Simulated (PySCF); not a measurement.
In(H)2(Cl)(NH3) (ClH5InN), SMILES N.[Cl][InH2] (of its parts, which are bonded in the computed structure), neutral, multiplicity 1.

Geometry optimised at B3LYP-D3(BJ)/def2-SVP. The def2 effective core potentials stand for the cores of In; spin–orbit coupling is left out.

The numbers are results of ωB97X/def2-TZVPD in PySCF, not measurements.

Isolated molecule, no solvent.

Computed frontier levels, gap, dipole moment and polarisability:
```json
{
  "highest_occupied_level": "-9.99 eV",
  "lowest_empty_level": "0.84 eV",
  "orbital_gap": "10.83 eV",
  "dipole_moment": "5.50 D",
  "quadrupole, principal values (traceless, Buckingham form, about the centre of nuclear charge)": "-11.61, -4.75, 16.36 D·Å",
  "mean_static_polarisability": "67.0 bohr³ (9.94 Å³)",
  "polarisability_principal_values": "64.1, 64.3, 72.8 bohr³"
}
```
